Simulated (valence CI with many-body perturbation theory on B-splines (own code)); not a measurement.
E1 line list for Lv83+

Method: valence CI with perturbative core correlation (CI+MBPT): five valence electrons over a frozen Dirac-Fock core [Ar] 3d10, a basis of 11 s, 11 p, 10 d, 8 f, 5 g, 2 h functions for each j, with the one-electron correlation potential Σ1, the two-electron term Σ2, the three-electron term Σ3, Breit, model QED; selected CI, second order for the rest, scaled by the run's own slope (own B-spline code, finite nucleus).

No measured spectrum was set against this ion. As an estimate, large intervals hold to a few tenths of a per cent, small ones and those within an open d or f shell to about a per cent. Among the levels kept, up to 2300 cm⁻¹ of a level comes from second order outside the variational space, and about a tenth of that is noise between levels of different J, which matters for small intervals. The start configuration was taken from a lighter ion of the sequence.

Lines 201 to 250 of 600 in falling wavelength, among levels below 21573 × 10³ cm⁻¹, chosen from the strongest by gf and those to the six lowest levels. Wavelengths and rates use the calculated energies. Electric multipoles are in the length gauge, E1 and E2 with the static RPA response of the core. Weak lines are less certain than strong ones. Lines between different terms over intervals too small for the method are left out, as are lines whose strength nearly cancels. Where a level lies close to another of its J and parity, the split of strength between their lines is uncertain. The highest levels of a list are the least certain.

Levels are named by their leading jj configuration (3d3/2^4 stands for four electrons in 3d with j = 3/2), which in mixed levels can hold well under half, so a name can repeat and another be missing. Letters in brackets count levels of one name in rising energy.

| λ vac (nm) | Upper | Lower | A (s⁻¹) | S (a.u.) with core polarisation | S without |
| --- | --- | --- | --- | --- | --- |
| 3.041 | (4s^2 4p1/2 4d5/2 4f7/2) J=5/2 [b] | (4s^2 4p1/2 4d5/2^2) J=3/2 | 1.20e+12 | 9.97e-02 | 1.03e-01 |
| 3.038 | (4s^2 4p1/2 4d3/2 4f7/2) J=3/2 | (4s^2 4p1/2 4d3/2 4d5/2) J=3/2 [a] | 3.38e+11 | 1.87e-02 | 1.94e-02 |
| 3.036 | (4s^2 4p1/2 4p3/2 4f7/2) J=5/2 [a] | (4s^2 4p1/2 4p3/2 4d5/2) J=3/2 [a] | 8.23e+11 | 6.82e-02 | 7.05e-02 |
| 3.035 | (4s 4p1/2^2 4d3/2 4f7/2) J=9/2 [b] | (4s 4p1/2^2 4d3/2 4d5/2) J=7/2 [b] | 5.68e+11 | 7.84e-02 | 8.10e-02 |
| 3.035 | (4s^2 4p1/2 4d3/2 4f7/2) J=5/2 [b] | (4s^2 4p1/2 4p3/2 4f5/2) J=3/2 [b] | 1.22e+11 | 1.01e-02 | 1.05e-02 |
| 3.035 | (4s^2 4p1/2 4d3/2 4f7/2) J=7/2 [a] | (4s^2 4p1/2 4d3/2 4d5/2) J=7/2 [a] | 2.34e+11 | 2.58e-02 | 2.67e-02 |
| 3.032 | (4s^2 4p1/2 4p3/2 4f7/2) J=7/2 [b] | (4s^2 4p1/2 4p3/2 4d5/2) J=5/2 [a] | 3.04e+11 | 3.35e-02 | 3.46e-02 |
| 3.032 | (4s^2 4p1/2 4d5/2 4f7/2) J=9/2 [b] | (4s^2 4p1/2 4d5/2^2) J=9/2 | 1.08e+11 | 1.49e-02 | 1.55e-02 |
| 3.029 | (4s 4p1/2^2 4d3/2 4f7/2) J=9/2 [a] | (4s 4p1/2^2 4d3/2 4d5/2) J=7/2 [a] | 5.71e+11 | 7.83e-02 | 8.08e-02 |
| 3.026 | (4s^2 4p1/2 4d3/2 4f7/2) J=5/2 [a] | (4s^2 4p1/2 4d3/2 4d5/2) J=5/2 [a] | 3.07e+11 | 2.52e-02 | 2.61e-02 |
| 3.025 | (4s 4p1/2^2 4p3/2 4f7/2) J=7/2 [b] | (4s 4p1/2^2 4p3/2 4d5/2) J=7/2 [b] | 8.16e+10 | 8.92e-03 | 9.20e-03 |
| 3.025 | (4s^2 4p1/2 4d5/2 4f7/2) J=7/2 [b] | (4s^2 4p1/2 4d5/2^2) J=9/2 | 1.02e+11 | 1.11e-02 | 1.15e-02 |
| 3.024 | (4s^2 4p1/2 4d5/2 4f7/2) J=11/2 [b] | (4s^2 4p1/2 4d5/2^2) J=9/2 | 1.83e+12 | 2.99e-01 | 3.09e-01 |
| 3.021 | (4s 4p1/2^2 4p3/2 4f7/2) J=9/2 [b] | (4s 4p1/2^2 4p3/2 4d5/2) J=7/2 [b] | 7.05e+11 | 9.59e-02 | 9.91e-02 |
| 3.020 | (4s 4p1/2^2 4d3/2 4f7/2) J=3/2 | (4s 4p1/2^2 4p3/2 4f5/2) J=3/2 [a] | 1.58e+11 | 8.62e-03 | 8.91e-03 |
| 3.015 | (4s 4p1/2^2 4p3/2 4f7/2) J=3/2 | (4s 4p1/2^2 4p3/2 4d5/2) J=3/2 [a] | 3.21e+11 | 1.74e-02 | 1.80e-02 |
| 3.010 | (4s 4p1/2^2 4p3/2 4f7/2) J=5/2 [a] | (4s 4p1/2^2 4p3/2 4d5/2) J=5/2 [a] | 2.52e+11 | 2.03e-02 | 2.10e-02 |
| 3.008 | (4s^2 4p1/2 4d3/2 4f7/2) J=11/2 | (4s^2 4p1/2 4d3/2 4d5/2) J=9/2 | 6.04e+11 | 9.75e-02 | 1.01e-01 |
| 3.006 | (4s^2 4p1/2 4d3/2 4f7/2) J=7/2 [b] | (4s^2 4p1/2 4p3/2 4f5/2) J=5/2 [b] | 3.22e+11 | 3.45e-02 | 3.56e-02 |
| 3.005 | (4s^2 4p1/2 4d5/2 4f7/2) J=9/2 [b] | (4s^2 4p1/2 4d5/2^2) J=7/2 | 2.16e+12 | 2.90e-01 | 3.00e-01 |
| 3.004 | (4s 4p1/2^2 4d3/2 4f7/2) J=5/2 [a] | (4s 4p1/2^2 4d3/2 4d5/2) J=5/2 [a] | 9.10e+10 | 7.30e-03 | 7.54e-03 |
| 2.999 | (4s^2 4p1/2 4d5/2 4f7/2) J=5/2 [b] | (4s^2 4p1/2 4d5/2^2) J=7/2 | 9.20e+10 | 7.35e-03 | 7.60e-03 |
| 2.983 | (4s^2 4p1/2 4p3/2 4f7/2) J=11/2 | (4s^2 4p1/2 4p3/2 4d5/2) J=9/2 | 9.46e+11 | 1.49e-01 | 1.54e-01 |
| 2.980 | (4s 4p1/2^2 4d3/2 4f7/2) J=11/2 | (4s 4p1/2^2 4d3/2 4d5/2) J=9/2 | 5.28e+11 | 8.27e-02 | 8.54e-02 |
| 2.969 | (4s^2 4p1/2 4p3/2 4f7/2) J=9/2 [b] | (4s^2 4p1/2 4p3/2 4d5/2) J=9/2 | 2.25e+11 | 2.90e-02 | 3.00e-02 |
| 2.968 | (4s 4p1/2^2 4p3/2 4f7/2) J=11/2 | (4s 4p1/2^2 4p3/2 4d5/2) J=9/2 | 8.73e+11 | 1.35e-01 | 1.39e-01 |
| 2.964 | (4s^2 4p1/2 4d5/2 4f7/2) J=3/2 [b] | (4s^2 4p1/2 4d5/2^2) J=5/2 | 2.60e+11 | 1.34e-02 | 1.39e-02 |
| 2.963 | (4s^2 4p1/2 4p3/2 4f7/2) J=9/2 [a] | (4s^2 4p1/2 4p3/2 4d5/2) J=7/2 [a] | 1.07e+12 | 1.37e-01 | 1.42e-01 |
| 2.963 | (4s^2 4p1/2 4d3/2 4f7/2) J=9/2 [b] | (4s^2 4p1/2 4p3/2 4f5/2) J=7/2 [b] | 5.17e+11 | 6.64e-02 | 6.87e-02 |
| 2.949 | (4s 4p1/2^2 4d3/2 4f7/2) J=7/2 [b] | (4s 4p1/2^2 4d3/2 4d5/2) J=7/2 [a] | 8.77e+10 | 8.88e-03 | 9.19e-03 |
| 2.948 | (4s^2 4p1/2 4p3/2 4f7/2) J=5/2 [b] | (4s^2 4p1/2 4p3/2 4d5/2) J=5/2 [a] | 3.00e+11 | 2.27e-02 | 2.35e-02 |
| 2.945 | (4s^2 4p1/2 4p3/2 4f7/2) J=7/2 [a] | (4s^2 4p1/2 4p3/2 4d5/2) J=7/2 [a] | 1.26e+11 | 1.27e-02 | 1.32e-02 |
| 2.941 | (4s 4p1/2^2 4p3/2 4f7/2) J=9/2 [b] | (4s 4p1/2^2 4p3/2 4d5/2) J=7/2 [a] | 2.20e+11 | 2.76e-02 | 2.85e-02 |
| 2.928 | (4s 4p1/2^2 4p3/2 4f7/2) J=9/2 [a] | (4s 4p1/2^2 4p3/2 4d5/2) J=9/2 | 2.12e+11 | 2.63e-02 | 2.72e-02 |
| 2.909 | (4s^2 4p1/2 4p3/2 4f7/2) J=3/2 | (4s^2 4p1/2 4p3/2 4d5/2) J=3/2 [a] | 2.57e+11 | 1.25e-02 | 1.29e-02 |
| 2.908 | (4s^2 4p1/2 4p3/2 4f7/2) J=7/2 [b] | (4s^2 4p1/2 4p3/2 4d5/2) J=7/2 [a] | 8.25e+10 | 8.01e-03 | 8.29e-03 |
| 2.886 | (4s 4p1/2^2 4p3/2 4f7/2) J=7/2 [b] | (4s 4p1/2^2 4p3/2 4d5/2) J=5/2 [a] | 7.00e+10 | 6.65e-03 | 6.86e-03 |
| 2.574 | (4s^2 4p1/2 4d5/2 4f5/2) J=9/2 [b] | (4s^2 4p1/2 4p3/2 4f7/2) J=7/2 [a] | 1.21e+11 | 1.02e-02 | 1.05e-02 |
| 2.453 | (4s^2 4p1/2 4d3/2 4f7/2) J=5/2 [b] | (4s 4p1/2^2 4p3/2 4d5/2) J=3/2 [b] | 2.06e+11 | 9.01e-03 | 9.33e-03 |
| 2.438 | (4s 4p1/2^2 4d3/2 4d5/2) J=7/2 [b] | (4s 4p1/2^2 4p3/2 4d3/2) J=5/2 [b] | 4.37e+11 | 2.50e-02 | 2.59e-02 |
| 2.438 | (4s 4p1/2^2 4d5/2^2) J=5/2 | (4s 4p1/2^2 4p3/2 4d5/2) J=3/2 [b] | 7.91e+11 | 3.39e-02 | 3.51e-02 |
| 2.433 | (4s^2 4p1/2 4d5/2 4f5/2) J=9/2 [a] | (4s^2 4p1/2 4p3/2 4f5/2) J=9/2 | 1.61e+11 | 1.15e-02 | 1.19e-02 |
| 2.429 | (4s^2 4p1/2 4d5/2 4f5/2) J=7/2 [a] | (4s^2 4p1/2 4p3/2 4f5/2) J=9/2 | 1.47e+11 | 8.32e-03 | 8.63e-03 |
| 2.428 | (4s 4p1/2^2 4p3/2 4d5/2) J=3/2 [a] | (4s 4p1/2^2 4p3/2^2) J=3/2 | 1.13e+12 | 3.20e-02 | 3.31e-02 |
| 2.422 | (4s^2 4p1/2 4d3/2 4f5/2) J=3/2 [a] | (4s^2 4p1/2 4d3/2^2) J=3/2 | 6.10e+11 | 1.71e-02 | 1.77e-02 |
| 2.421 | (4s 4p1/2^2 4p3/2 4d5/2) J=3/2 [a] | (4s 4p1/2^2 4p3/2^2) J=1/2 | 2.61e+11 | 7.32e-03 | 7.58e-03 |
| 2.419 | (4s^2 4p1/2 4d5/2 4f7/2) J=11/2 [a] | (4s^2 4p1/2 4p3/2 4f7/2) J=9/2 [b] | 1.83e+11 | 1.53e-02 | 1.59e-02 |
| 2.417 | (4s 4p1/2^2 4d5/2^2) J=9/2 | (4s 4p1/2^2 4p3/2 4d5/2) J=7/2 [b] | 1.42e+12 | 9.90e-02 | 1.03e-01 |
| 2.414 | (4s 4p1/2^2 4d3/2 4d5/2) J=5/2 [b] | (4s 4p1/2^2 4p3/2 4d3/2) J=5/2 [b] | 5.81e+11 | 2.42e-02 | 2.51e-02 |
| 2.410 | (4s^2 4p1/2 4d5/2 4f7/2) J=11/2 [a] | (4s^2 4p1/2 4p3/2 4f7/2) J=11/2 | 7.17e+10 | 5.94e-03 | 6.18e-03 |

A run of the calculation behind this took 4 min of wall time on one thread of Arm Neoverse V2. The host was shared with other jobs, which can slow a run.
